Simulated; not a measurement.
Values are calculated unless marked as measured or tabulated.
Ac43+, 46 electrons, occupied as [Kr] 4d10 (the NIST ground configuration).

Code: a radial shooting solver on a logarithmic mesh with Libxc functionals. Model: scalar-relativistic Kohn-Sham, SCAN, spin-polarised, spherical densities, finite nucleus; meta-GGA in the generalised Kohn-Sham scheme; Fermi nuclear charge, rms radius 5.6697 fm.

Energy parts (Ry):
part                        energy
total                  -49087.7835
kinetic                 57285.1153
electron-nucleus      -116969.6836
Hartree                 11333.2677
exchange-correlation     -736.4828

Orbitals (lengths in bohr, moments of r in powers of bohr; <r^-3> diverges for s and p1/2; r(90%) holds 90 % of the orbital's charge):
orbital	occ.	eigenvalue (Ry)	<r^2>	r(90%)	<r^-3>	<1/r>
1s	2	-8011.528	0.0002873	0.0264	-	115.7
2s	2	-1595.340	0.004308	0.0939	-	27.27
2p	6	-1362.306	0.003791	0.0909	41320	23.16
3s	2	-502.2559	0.02721	0.226	-	10.15
3p	6	-436.3946	0.02871	0.235	10070	8.990
3d	10	-376.8577	0.02379	0.220	1147	8.352
4s	2	-215.3234	0.1137	0.451	-	4.715
4p	6	-191.8313	0.1260	0.477	3110	4.268
4d	10	-168.2723	0.1282	0.488	344.8	3.959

The highest occupied level is 4d at -2289.5 eV. For comparison, the ionisation energy in NIST's Atomic Spectra Database is 2298 eV (theoretical). In exact Kohn-Sham theory the highest level is minus the ionisation energy, but local and semilocal functionals leave it too shallow, through self-interaction and a potential that decays too fast; potentials with the right tail come closer. Summed over all electrons, <r^2> = 2.762 bohr^2, which gives a Langevin (diamagnetic) susceptibility term of -2.19 x 10^-6 cm^3/mol. The electron density at the nucleus is 5.304e+06 e/bohr^3 (large components only).

Beside tabulated values, note that scalar-relativistic runs lack spin-orbit coupling.

Cost: the run behind this needed 0.17 s of wall time on one thread (processor not recorded).
